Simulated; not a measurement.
`OC(Cl)[SiH2]Cl` + `[AlH2][I]` → `[AlH2][SiH2]Cl` + `OC(Cl)I` at 500 K and 1 bar (formal exchange of groups at the Si–C bond).

Isolated molecules relaxed with PBE0-D4/def2-TZVP; ΔE leaves out vibrations. CCSD(T)/CBS adds triple-zeta CCSD(T) − MP2 to the extrapolated MP2 energy (def2 sets, frozen cores). Elements past krypton have def2 core potentials. For I outer-core shells are correlated without core-valence functions, which leaves a few kJ/mol of doubt a bond. One conformer a species, not always the lowest.

```csv
species,CCSD(T)/CBS energy (Eh),H − E (kJ/mol),S (J/(mol·K))
`OC(Cl)[SiH2]Cl`,-1324.30806,181.9,412.7
`[AlH2][I]`,-540.69638,60.3,303.0
`[AlH2][SiH2]Cl`,-993.29495,121.9,385.1
`OC(Cl)I`,-871.63413,118.5,360.0
```

H − E and S are ideal-gas, rigid-rotor, harmonic terms from PBE0-D4/def2-TZVP, for one conformer and one mirror image of each species. 1 Eh = 2625.50 kJ/mol, R = 8.31446 J/(mol·K).

Problem. By hand: ΔE, ΔH, ΔS and ΔG.

Solution. ΔE = (-993.29495) + (-871.63413) − (-1324.30806) − (-540.69638) = 0.07536 Eh = 197.9 kJ/mol. Δ(H − E) = 121.9 + 118.5 − 181.9 − 60.3 = -1.8, so ΔH = 196.1 kJ/mol. ΔS = 385.1 + 360.0 − 412.7 − 303.0 = 29.4 J/(mol·K). ΔG = 196.1 − 500 × (29.4)/1000 = 181.4 kJ/mol.

Problem. By hand: the equilibrium constant, and the temperature at which ΔG would vanish if ΔH and ΔS stayed fixed.

Solution. log₁₀ K = −ΔG/(RT ln 10) = -19.0. ΔG = 0 at ΔH/ΔS = 6670 K, far beyond where these terms or the molecules hold.

ΔH outweighs TΔS. A doubt of 5 kJ/mol in ΔE shifts log₁₀ K by 0.5 here. Other conformers and mirror images would add mixing entropy, several J/(mol·K) or more a flexible species. Modes under 60 cm⁻¹, often nearly free rotors, make the harmonic entropy too high. These are equilibria of isolated gas molecules and say nothing of rates. Largest T1 diagnostic: 0.011 (customary marks: 0.02 for closed shells, 0.045 for open ones).

Wall times of runs on species here (4 to 9 atoms): PBE0-D4/def2-TZVP relaxation (4 runs), 3.3 to 58 s each; PBE0-D4/def2-TZVP vibrational analysis (4 runs), 4.3 s to 2.3 min each. They ran on 2 to 4 threads of Arm Neoverse V1 or Arm Neoverse V2. The hosts were shared with other jobs. The program was a development build.
